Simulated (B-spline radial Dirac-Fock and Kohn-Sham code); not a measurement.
## Binding energies of Th³⁷⁺

System: thorium as Th³⁷⁺, [Kr] 4d10 4f7; nuclear rms radius 5.7848 fm (A = 232).

The run's input, task.json:

```json
{"items": [{
  "Z": 90,
  "q": 37,
  "cfg": [[1, 0, 2], [2, 0, 2], [2, 1, 6], [3, 0, 2], [3, 1, 6], [3, 2, 10], [4, 0, 2], [4, 1, 6], [4, 2, 10], [4, 3, 7]],
  "A": 232,
  "rrms": 5.7848,
  "do": ["binding"]
}]}
```

Run with: `python xray_run.py task.json out`

Model: ΔSCF Dirac-Fock with Breit, self-energy and vacuum polarisation, finite nucleus, configuration average. Program: a B-spline atomic structure program. No correlation. Energies are counted from the vacuum level.

All terms are in eV, carry their sign (relaxation lowers the binding energy) and add up to the binding energy; ⟨r⟩ is the mean radius of the orbital in the initial state.

```
subshell  −ε (Koopmans)  relaxation    Gaunt  retardation      QED  binding energy  ⟨r⟩ (bohr)
      1s       111819.9      -79.58  -491.82        47.27  -236.90        111058.9       0.014
      2s        22016.0      -39.27   -59.84         4.65   -38.67         21882.9       0.058
   2p1/2        21238.2      -44.76  -100.81         9.90    -2.66         21099.8       0.048
   2p3/2        17799.7      -39.28   -65.01        15.22    -4.95         17705.7       0.057
      3s         6605.3      -15.19   -12.36         0.98    -9.20          6569.5       0.151
   3p1/2         6254.7      -16.49   -20.52         1.70    -0.93          6218.4       0.143
   3p3/2         5452.2      -14.08   -13.00         3.15    -1.36          5427.0       0.160
   3d3/2         4899.0      -17.03    -9.46         0.92     0.61          4874.1       0.138
   3d5/2         4735.6      -16.18    -6.81         1.01     0.19          4713.8       0.143
      4s         2613.3       -3.02    -3.52         0.33    -2.64          2604.5       0.321
   4p1/2         2454.3       -3.18    -5.64         0.50    -0.25          2445.7       0.318
   4p3/2         2225.3       -2.50    -3.48         0.91    -0.39          2219.9       0.348
   4d3/2         1969.9       -2.77    -2.30         0.26     0.15          1965.2       0.340
   4d5/2         1925.3       -2.54    -1.59         0.29     0.04          1921.5       0.349
      4f         1608.6       -3.08    -0.37         0.05     0.12          1605.3       0.329
```

For the deepest level, K (1s), the Breit terms make up -0.400 % of the binding energy, QED -0.213 % and orbital relaxation -0.072 %.

Going to the tabulated ground configuration of the next ion removes an electron from N6,7 (4f), computed at 1605.3 eV. NIST lists 1600 ± 80 eV as the ionisation energy of this species (theoretical), -5.34 eV from the computed value, within the stated uncertainty.
